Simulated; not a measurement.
**Molecular dynamics of CH5AsO**

Input file:

```yaml
crystal:
  periodic: [false, false, false]
  atoms:
    - { symbol: C, position_ang: [-0.430831, 0.902563, -0.228997] }
    - { symbol: O, position_ang: [-0.729756, -0.145956, 0.636319] }
    - { symbol: As, position_ang: [0.266829, -1.597671, 0.771684] }
    - { symbol: H, position_ang: [-0.42075, 0.574368, -1.273624] }
    - { symbol: H, position_ang: [0.542337, 1.350166, -0.001243] }
    - { symbol: H, position_ang: [-1.197706, 1.668568, -0.115414] }
    - { symbol: H, position_ang: [1.625488, -0.922478, 0.866432] }
    - { symbol: H, position_ang: [0.43649, -1.886661, -0.711057] }
basis:
  gaussian: { orbitals: def2-SVP }
hamiltonian:
  xc: hf
md:
  timestep: 0.5
  n_steps: 269
  ensemble: nve
  temperature: 700.0
  initial_velocities: maxwell_boltzmann
  seed: 763021
```

Launched with:

```bash
$ dft run input.yaml --threads 1 --pin off --max-ram 2048MiB --backend cpu --events-out ev --progress --plain --runs-dir out
```

It starts from a relaxed structure.

Output, in part (one step line in 5, the closing report, with atoms numbered from 0):

```
md step     0: t =     0.00 fs  T =   700.0 K  F+E_penalty+E_count = -63931.78248474 eV  E_kin = 0.542892 eV  conserved = -63931.23959274 eV  (34 SCF iters)
md step     5: t =     2.50 fs  T =   430.9 K  F+E_penalty+E_count = -63931.57178016 eV  E_kin = 0.334200 eV  conserved = -63931.23757971 eV  (34 SCF iters)
md step    10: t =     5.00 fs  T =   222.0 K  F+E_penalty+E_count = -63931.40988967 eV  E_kin = 0.172148 eV  conserved = -63931.23774159 eV  (35 SCF iters)
md step    15: t =     7.50 fs  T =   195.5 K  F+E_penalty+E_count = -63931.38935645 eV  E_kin = 0.151632 eV  conserved = -63931.23772466 eV  (35 SCF iters)
md step    20: t =    10.00 fs  T =   277.9 K  F+E_penalty+E_count = -63931.45366314 eV  E_kin = 0.215535 eV  conserved = -63931.23812845 eV  (35 SCF iters)
md step    25: t =    12.50 fs  T =   420.1 K  F+E_penalty+E_count = -63931.56350970 eV  E_kin = 0.325800 eV  conserved = -63931.23770923 eV  (34 SCF iters)
md step    30: t =    15.00 fs  T =   594.6 K  F+E_penalty+E_count = -63931.70045968 eV  E_kin = 0.461115 eV  conserved = -63931.23934470 eV  (34 SCF iters)
md step    35: t =    17.50 fs  T =   319.7 K  F+E_penalty+E_count = -63931.48536669 eV  E_kin = 0.247947 eV  conserved = -63931.23741973 eV  (34 SCF iters)
md step    40: t =    20.00 fs  T =   242.7 K  F+E_penalty+E_count = -63931.42591824 eV  E_kin = 0.188263 eV  conserved = -63931.23765545 eV  (34 SCF iters)
md step    45: t =    22.50 fs  T =   368.5 K  F+E_penalty+E_count = -63931.52416915 eV  E_kin = 0.285832 eV  conserved = -63931.23833761 eV  (34 SCF iters)
md step    50: t =    25.00 fs  T =   377.6 K  F+E_penalty+E_count = -63931.53116057 eV  E_kin = 0.292889 eV  conserved = -63931.23827140 eV  (34 SCF iters)
md step    55: t =    27.50 fs  T =   355.8 K  F+E_penalty+E_count = -63931.51386127 eV  E_kin = 0.275951 eV  conserved = -63931.23791040 eV  (34 SCF iters)
md step    60: t =    30.00 fs  T =   377.5 K  F+E_penalty+E_count = -63931.53139988 eV  E_kin = 0.292751 eV  conserved = -63931.23864885 eV  (35 SCF iters)
md step    65: t =    32.50 fs  T =   192.0 K  F+E_penalty+E_count = -63931.38620762 eV  E_kin = 0.148903 eV  conserved = -63931.23730458 eV  (35 SCF iters)
md step    70: t =    35.00 fs  T =   281.3 K  F+E_penalty+E_count = -63931.45604667 eV  E_kin = 0.218201 eV  conserved = -63931.23784557 eV  (35 SCF iters)
md step    75: t =    37.50 fs  T =   478.0 K  F+E_penalty+E_count = -63931.60947400 eV  E_kin = 0.370743 eV  conserved = -63931.23873074 eV  (35 SCF iters)
md step    80: t =    40.00 fs  T =   411.8 K  F+E_penalty+E_count = -63931.55720955 eV  E_kin = 0.319351 eV  conserved = -63931.23785815 eV  (34 SCF iters)
md step    85: t =    42.50 fs  T =   364.5 K  F+E_penalty+E_count = -63931.52110436 eV  E_kin = 0.282681 eV  conserved = -63931.23842329 eV  (34 SCF iters)
md step    90: t =    45.00 fs  T =   242.8 K  F+E_penalty+E_count = -63931.42634019 eV  E_kin = 0.188324 eV  conserved = -63931.23801652 eV  (33 SCF iters)
md step    95: t =    47.50 fs  T =   144.3 K  F+E_penalty+E_count = -63931.34930319 eV  E_kin = 0.111921 eV  conserved = -63931.23738269 eV  (34 SCF iters)
md step   100: t =    50.00 fs  T =   332.0 K  F+E_penalty+E_count = -63931.49524546 eV  E_kin = 0.257487 eV  conserved = -63931.23775802 eV  (34 SCF iters)
md step   105: t =    52.50 fs  T =   582.2 K  F+E_penalty+E_count = -63931.69080968 eV  E_kin = 0.451505 eV  conserved = -63931.23930491 eV  (34 SCF iters)
md step   110: t =    55.00 fs  T =   402.6 K  F+E_penalty+E_count = -63931.54961522 eV  E_kin = 0.312222 eV  conserved = -63931.23739278 eV  (34 SCF iters)
md step   115: t =    57.50 fs  T =   343.4 K  F+E_penalty+E_count = -63931.50473994 eV  E_kin = 0.266333 eV  conserved = -63931.23840677 eV  (34 SCF iters)
md step   120: t =    60.00 fs  T =   221.6 K  F+E_penalty+E_count = -63931.40949067 eV  E_kin = 0.171836 eV  conserved = -63931.23765427 eV  (35 SCF iters)
md step   125: t =    62.50 fs  T =   200.3 K  F+E_penalty+E_count = -63931.39307482 eV  E_kin = 0.155382 eV  conserved = -63931.23769296 eV  (35 SCF iters)
md step   130: t =    65.00 fs  T =   340.0 K  F+E_penalty+E_count = -63931.50152020 eV  E_kin = 0.263652 eV  conserved = -63931.23786789 eV  (35 SCF iters)
md step   135: t =    67.50 fs  T =   449.8 K  F+E_penalty+E_count = -63931.58762178 eV  E_kin = 0.348830 eV  conserved = -63931.23879196 eV  (34 SCF iters)
md step   140: t =    70.00 fs  T =   331.6 K  F+E_penalty+E_count = -63931.49438479 eV  E_kin = 0.257161 eV  conserved = -63931.23722414 eV  (34 SCF iters)
md step   145: t =    72.50 fs  T =   425.1 K  F+E_penalty+E_count = -63931.56842210 eV  E_kin = 0.329679 eV  conserved = -63931.23874285 eV  (34 SCF iters)
md step   150: t =    75.00 fs  T =   323.2 K  F+E_penalty+E_count = -63931.48839979 eV  E_kin = 0.250666 eV  conserved = -63931.23773398 eV  (35 SCF iters)
md step   155: t =    77.50 fs  T =   269.9 K  F+E_penalty+E_count = -63931.44716634 eV  E_kin = 0.209337 eV  conserved = -63931.23782969 eV  (34 SCF iters)
md step   160: t =    80.00 fs  T =   333.5 K  F+E_penalty+E_count = -63931.49674903 eV  E_kin = 0.258655 eV  conserved = -63931.23809403 eV  (35 SCF iters)
md step   165: t =    82.50 fs  T =   327.4 K  F+E_penalty+E_count = -63931.49242125 eV  E_kin = 0.253926 eV  conserved = -63931.23849489 eV  (35 SCF iters)
md step   170: t =    85.00 fs  T =   232.1 K  F+E_penalty+E_count = -63931.41703094 eV  E_kin = 0.179969 eV  conserved = -63931.23706167 eV  (35 SCF iters)
md step   175: t =    87.50 fs  T =   440.4 K  F+E_penalty+E_count = -63931.58050238 eV  E_kin = 0.341521 eV  conserved = -63931.23898090 eV  (35 SCF iters)
md step   180: t =    90.00 fs  T =   392.6 K  F+E_penalty+E_count = -63931.54228126 eV  E_kin = 0.304462 eV  conserved = -63931.23781969 eV  (36 SCF iters)
md step   185: t =    92.50 fs  T =   355.9 K  F+E_penalty+E_count = -63931.51391283 eV  E_kin = 0.276049 eV  conserved = -63931.23786354 eV  (35 SCF iters)
md step   190: t =    95.00 fs  T =   386.7 K  F+E_penalty+E_count = -63931.53827269 eV  E_kin = 0.299902 eV  conserved = -63931.23837058 eV  (35 SCF iters)
md step   195: t =    97.50 fs  T =   279.7 K  F+E_penalty+E_count = -63931.45516665 eV  E_kin = 0.216955 eV  conserved = -63931.23821164 eV  (34 SCF iters)
md step   200: t =   100.00 fs  T =   218.5 K  F+E_penalty+E_count = -63931.40664013 eV  E_kin = 0.169447 eV  conserved = -63931.23719315 eV  (34 SCF iters)
md step   205: t =   102.50 fs  T =   454.4 K  F+E_penalty+E_count = -63931.59132164 eV  E_kin = 0.352428 eV  conserved = -63931.23889363 eV  (34 SCF iters)
md step   210: t =   105.00 fs  T =   425.8 K  F+E_penalty+E_count = -63931.56831945 eV  E_kin = 0.330256 eV  conserved = -63931.23806307 eV  (34 SCF iters)
md step   215: t =   107.50 fs  T =   372.7 K  F+E_penalty+E_count = -63931.52671855 eV  E_kin = 0.289043 eV  conserved = -63931.23767510 eV  (34 SCF iters)
md step   220: t =   110.00 fs  T =   445.3 K  F+E_penalty+E_count = -63931.58379216 eV  E_kin = 0.345342 eV  conserved = -63931.23845000 eV  (34 SCF iters)
md step   225: t =   112.50 fs  T =   349.1 K  F+E_penalty+E_count = -63931.50881067 eV  E_kin = 0.270740 eV  conserved = -63931.23807073 eV  (34 SCF iters)
md step   230: t =   115.00 fs  T =   287.0 K  F+E_penalty+E_count = -63931.46015568 eV  E_kin = 0.222555 eV  conserved = -63931.23760111 eV  (35 SCF iters)
md step   235: t =   117.50 fs  T =   382.6 K  F+E_penalty+E_count = -63931.53534079 eV  E_kin = 0.296729 eV  conserved = -63931.23861217 eV  (35 SCF iters)
md step   240: t =   120.00 fs  T =   272.5 K  F+E_penalty+E_count = -63931.44892508 eV  E_kin = 0.211323 eV  conserved = -63931.23760242 eV  (35 SCF iters)
md step   245: t =   122.50 fs  T =   303.4 K  F+E_penalty+E_count = -63931.47284058 eV  E_kin = 0.235304 eV  conserved = -63931.23753655 eV  (34 SCF iters)
md step   250: t =   125.00 fs  T =   510.0 K  F+E_penalty+E_count = -63931.63426404 eV  E_kin = 0.395573 eV  conserved = -63931.23869088 eV  (33 SCF iters)
md step   255: t =   127.50 fs  T =   455.1 K  F+E_penalty+E_count = -63931.59102538 eV  E_kin = 0.352955 eV  conserved = -63931.23807028 eV  (34 SCF iters)
md step   260: t =   130.00 fs  T =   348.7 K  F+E_penalty+E_count = -63931.50832140 eV  E_kin = 0.270460 eV  conserved = -63931.23786129 eV  (33 SCF iters)
md step   265: t =   132.50 fs  T =   312.5 K  F+E_penalty+E_count = -63931.48059633 eV  E_kin = 0.242342 eV  conserved = -63931.23825422 eV  (33 SCF iters)
md step   269: t =   134.50 fs  T =   230.2 K  F+E_penalty+E_count = -63931.41627779 eV  E_kin = 0.178552 eV  conserved = -63931.23772544 eV  (34 SCF iters)
Total energy: -63931.41627779 eV, -2349.4362139385 hartree
Atom 0 at    -0.392691     0.867521    -0.191992 Å, force    -0.554907     1.478261    -2.211939 eV/Å
Atom 1 at    -0.751118    -0.129552     0.626005 Å, force     0.062619    -2.013937     2.309467 eV/Å
Atom 2 at     0.268289    -1.598033     0.772474 Å, force     0.571363     1.661464    -1.927801 eV/Å
Atom 3 at    -0.251050     0.462920    -1.219407 Å, force     0.281006     0.567928     0.336061 eV/Å
Atom 4 at     0.467754     1.512743     0.083298 Å, force    -0.113572    -0.767951     0.207329 eV/Å
Atom 5 at    -1.263365     1.519582    -0.231649 Å, force     0.052230     0.430195    -0.254838 eV/Å
Atom 6 at     1.567719    -0.724420     0.597574 Å, force    -0.433350    -0.979557     0.402088 eV/Å
Atom 7 at     0.240869    -1.802794    -0.800659 Å, force     0.134610    -0.376402     1.139634 eV/Å
Dipole moment:     0.262399    -0.064507    -0.133063 e Å
```

All steps were run. The conserved energy stayed within 0.35 meV per atom of its start (net change 0.23 meV per atom), so the integration is sound. The temperature averaged 0.51 of the 700 K drawn at the start: a run that starts near a minimum puts about half its kinetic energy into the potential. A run of 0.13 ps of so small a system gives no equilibrium averages.

The same pairs are bonded in the first frame and the last. Pairs count as bonded within 1.25 times the sum of covalent radii (0.12 Å more for H–H).

Last frame:

```xyz
8
Properties=species:S:1:pos:R:3
C -0.393 0.868 -0.192
O -0.751 -0.130 0.626
As 0.268 -1.598 0.772
H -0.251 0.463 -1.219
H 0.468 1.513 0.083
H -1.263 1.520 -0.232
H 1.568 -0.724 0.598
H 0.241 -1.803 -0.801
```

Run time: 30 min on 1 thread of Intel(R) Xeon(R) Processor @ 2.50GHz (Skylake/Cascade Lake) (shared host), peak memory 0.16 GiB.
